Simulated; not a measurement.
Reactions of `[AlH2][BH]O[SiH3]`.

Isolated molecules relaxed with PBE0-D4/def2-TZVP; ΔE leaves out vibrations. CCSD(T)/CBS is the MP2 limit (def2-TZVPP, def2-QZVPP) plus CCSD(T) − MP2 in def2-TZVPP, frozen cores. This one scheme is used for every species. DFT in def2-TZVPP. For Ge outer-core shells are correlated without core-valence functions, which leaves a few kJ/mol of doubt a bond. Scalar relativity is left out up to krypton. One conformer a species, not always the lowest. Close contacts that the SMILES don't draw, and that count in the energies: Cl···B 2.18 Å in `[AlH2][BH]CCl`.

```
                                                                       reaction  ωB97M-V (kJ/mol)  CCSD/CBS(def2) (kJ/mol)  ωB97X-V (kJ/mol)  PBE0-D4 (kJ/mol)
                        `[AlH2][BH]O[SiH3]` + `CCl` → `[AlH2][BH]CCl` + silanol               119                      124               123               112
                           `[AlH2][BH]O[SiH3]` + HCl → `[AlH2][BH]Cl` + silanol                33                       32                33                29
         `[AlH2][BH]O[SiH3]` + `O[SiH](O)O` → `O[SiH](O)[O][AlH2]` + `BO[SiH3]`              -206                     -208              -202              -190
         `[AlH2][BH]O[SiH3]` + `C[SiH](O)F` → `C[SiH](F)[O][AlH2]` + `BO[SiH3]`              -210                     -211              -206              -194
           `[AlH2][BH]O[SiH3]` + `F[SiH2]SS` → `F[SiH2][S][AlH2]` + `[SiH3]OBS`              -291                     -293              -289              -287
`[AlH2][BH]O[SiH3]` + `[CH3][GeH2][SH]` → `C[BH][AlH2]` + `[SiH3][O][GeH2][SH]`                70                       71                68                70
                     `[AlH2][BH]O[SiH3]` + `CCCS` → `CCC[S][AlH2]` + `BO[SiH3]`              -159                     -158              -154              -153
                            `[AlH2][BH]O[SiH3]` + CH₄ → `C[BH][AlH2]` + silanol               134                      133               133               129
```

(1) Give the CCSD(T)/CBS values in the same order. (An estimate is asked.)

Largest T1 diagnostic: 0.013, for `[AlH2][BH]O[SiH3]`.

Answers

(1) Computed: 119, 31, -205, -209, -293, 72, -160, 134 kJ/mol.

Wall-clock times of runs on species here (2 to 14 atoms): PBE0-D4/def2-TZVPP single point (20 runs), 0.2 to 5 s each; wB97X-V/def2-TZVPP single point (20 runs), 0.6 to 13 s each; wB97M-V/def2-TZVPP single point (20 runs), 0.8 to 19 s each; MP2/def2-QZVPP single point (16 runs), 4.2 to 38 s each; PBE0-D4/def2-TZVP relaxation (20 runs), 0.65 s to 3.3 min each; PBE0-D4/def2-TZVP vibrational analysis (15 runs), 1.5 s to 2.7 min each. They ran on 2 to 4 threads of various AMD EPYC, Arm Neoverse and Intel Xeon processors (where recorded). Some hosts were shared with other jobs. The program was a development build.
